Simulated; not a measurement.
A set of 12 reactions (ligand exchange), with CCSD(T)/CBS values in kJ/mol:

| reaction | ΔE |
| --- | --- |
| `O[B]([GeH3])CCl` + H–F → `O[B](F)[GeH3]` + `CCl` | -138.7 |
| `[SH][Mg][SH]` + `O[SiH3]` → `[SiH3][O][Mg][SH]` + H₂S | -26.5 |
| `OB(F)[SiH2]Br` + `OCF` → `FCO[SiH2]Br` + `OBF` | -114.1 |
| `O/C=C(\Cl)[SiH2]O` + `NC=O` → `O=CN[SiH2]O` + `O/C=C\Cl` | -54.4 |
| `C=[C](I)[In]([OH])[Cl]` + `CNC` → `C[N](C)[In]([OH])[Cl]` + `C=CI` | -10.3 |
| `CC1=N[CH]1[SnH3]` + `[SiH3]S` → `[SiH3][S][SnH3]` + `CC1=NC1` | -94.3 |
| `BCS[SiH](F)Cl` + `C#C[SiH2]O` → `BO[SiH2]C#C` + `CS[SiH](F)Cl` | -109.9 |
| `C[SiH2][B](N)[AlH2]` + `OP[SiH3]` → `O[P]([AlH2])[SiH3]` + `C[SiH2]BN` | -75.0 |
| `CO[Si](O)(O)O[SiH3]` + `[OH][SnH3]` → `[SiH3][O][SnH3]` + `CO[Si](O)(O)O` | 5.2 |
| `[SiH]Br` + CH₃SH → `CS[SiH]` + HBr | -0.5 |
| `[CH3][GaH][SiH3]` + `[NH2][AlH][OH]` → `[OH][AlH][NH][SiH3]` + `[CH3][GaH2]` | -33.0 |
| `[BH2][GaH][CH3]` + `[OH][Al]([Cl])[Cl]` → `B[O][Al]([Cl])[Cl]` + `[CH3][GaH2]` | -147.6 |

Program: an electronic-structure code. Geometries: PBE0-D4/def2-TZVP. ΔE: electronic, gas phase. CCSD(T)/CBS adds triple-zeta CCSD(T) − MP2 to the extrapolated MP2 energy (def2 sets, frozen cores). This one scheme is used for every species. Double bonds are as drawn, so ΔE can hold a change between cis and trans. Functionals use def2-TZVPP. B3LYP here is the variant with VWN-RPA as its local correlation; programs differ in this. Elements past krypton have def2 core potentials. For Br, Ga, Ge, I, In, Mg, Sn outer-core shells are correlated without core-valence functions, which leaves a few kJ/mol of doubt a bond. Scalar relativity is left out up to krypton. One conformer a species, not always the lowest. Close contacts that the SMILES don't draw, and that count in the energies: S···B 2.11 Å in `BCS[SiH](F)Cl`.

**Question.** Give the mean, mean absolute and largest difference (level minus CCSD(T)/CBS, kJ/mol) for: PBE-D4, r2SCAN-D4, ωB97X-V, ωB97M-V, r2SCAN, B3LYP, HF/def2-TZVPP, MP2/def2-TZVPP, SCS-MP2/def2-TZVPP, CCSD/def2-TZVPP, MP2/def2-QZVPP, SCS-MP2/def2-QZVPP, HF/CBS(def2), MP2/CBS(def2). (An estimate is asked.)

**Answer.** The program gave:
```json
{"level": "PBE-D4", "mean": "7.2", "mean absolute": "9.0", "largest": "24.0"}
{"level": "r2SCAN-D4", "mean": "0.1", "mean absolute": "5.2", "largest": "-12.1"}
{"level": "ωB97X-V", "mean": "-0.7", "mean absolute": "3.4", "largest": "-10.5"}
{"level": "ωB97M-V", "mean": "-0.6", "mean absolute": "3.1", "largest": "-9.1"}
{"level": "r2SCAN", "mean": "-0.1", "mean absolute": "5.2", "largest": "-14.1"}
{"level": "B3LYP", "mean": "-2.3", "mean absolute": "5.7", "largest": "-21.2"}
{"level": "HF/def2-TZVPP", "mean": "-11.6", "mean absolute": "16.3", "largest": "-53.5"}
{"level": "MP2/def2-TZVPP", "mean": "-1.2", "mean absolute": "3.8", "largest": "-8.0"}
{"level": "SCS-MP2/def2-TZVPP", "mean": "-3.2", "mean absolute": "4.6", "largest": "-10.4"}
{"level": "CCSD/def2-TZVPP", "mean": "-1.3", "mean absolute": "3.6", "largest": "-9.3"}
{"level": "MP2/def2-QZVPP", "mean": "-1.6", "mean absolute": "3.5", "largest": "-8.6"}
{"level": "SCS-MP2/def2-QZVPP", "mean": "-3.7", "mean absolute": "4.2", "largest": "-10.3"}
{"level": "HF/CBS(def2)", "mean": "-12.7", "mean absolute": "16.8", "largest": "-55.0"}
{"level": "MP2/CBS(def2)", "mean": "-1.3", "mean absolute": "3.6", "largest": "-8.1"}
```

The largest T1 diagnostic in the set is 0.016, for `NC=O` (customary mark 0.02).

CCSD(T)/CBS is a level of theory with its own doubt, and the functionals carry their triple-zeta basis error, so these figures describe this set and don't rank the functionals.

Wall times of runs on species here (2 to 15 atoms): PBE-D4/def2-TZVPP single point (47 runs), 0.2 to 4.7 s each on 2 to 4 threads, plus one NVIDIA H100 GPU for 3 of the runs; r2SCAN-D4/def2-TZVPP single point (47 runs), 0.45 to 9.5 s each on 2 to 4 threads, plus one NVIDIA H100 GPU for 3 of the runs; wB97X-V/def2-TZVPP single point (47 runs), 0.4 to 16 s each on 2 to 4 threads, plus one NVIDIA H100 GPU for 3 of the runs; MP2/def2-QZVPP single point (35 runs), 4.3 to 38 s each on 2 to 4 threads, plus one NVIDIA H100 GPU for 3 of the runs; PBE0-D4/def2-TZVP relaxation (47 runs), 0.6 s to 2.6 min each on 2 to 4 threads, plus one NVIDIA H100 GPU for 3 of the runs; PBE0-D4/def2-TZVP vibrational analysis (40 runs), 1.2 s to 4.2 min each on 2 to 4 threads, plus one NVIDIA H100 GPU for one of the runs. They ran on various AMD EPYC, Arm Neoverse and Intel Xeon processors (where recorded). Some hosts and some GPUs were shared, and the program was a development build.
